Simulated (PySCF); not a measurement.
## How methods differ on the ionisation energy of Rn(81+)

Rn(81+) [He] 2s2 2p1 [2p1/2^1, M_J = 1/2] → Rn(82+) [He] 2s2, as a difference of total energies. Computed with PySCF 2.14 in an even-tempered Gaussian basis (16 s from 76 bohr⁻², ratio 2.4; 13 p from 99 bohr⁻², ratio 2.4; 5 d from 310 bohr⁻², ratio 2.6; 4 f from 470 bohr⁻², ratio 2.6), with the two-component X2C-1e Hamiltonian. Correlated levels: nothing frozen; the 22 highest virtual spinors dropped. "Screened" scales the spin-orbit matrix elements by Boettger's factors to mimic the two-electron term; Breit and QED terms are absent.

```csv
method,ionisation energy (eV)
GHF (spin-free),24691.1
GMP2 (spin-free),24691.3
GHF (screened spin-orbit),26864.0
GMP2 (screened spin-orbit),26861.1
```

**Question.** How much does correlation contribute at GMP2 (screened spin-orbit)?

**Answer.** 26861.1 − (26864.0) = -2.9 eV, measured against GHF (screened spin-orbit).

For this ion Breit and QED terms and the two-electron picture change, all absent here, outweigh the correlation shift from GHF to GMP2.

The spin-free rows lack the spin-orbit shift.

For comparison: 26830 ± 160 eV (theoretical estimate listed by NIST; NIST Atomic Spectra Database, ionization energies).
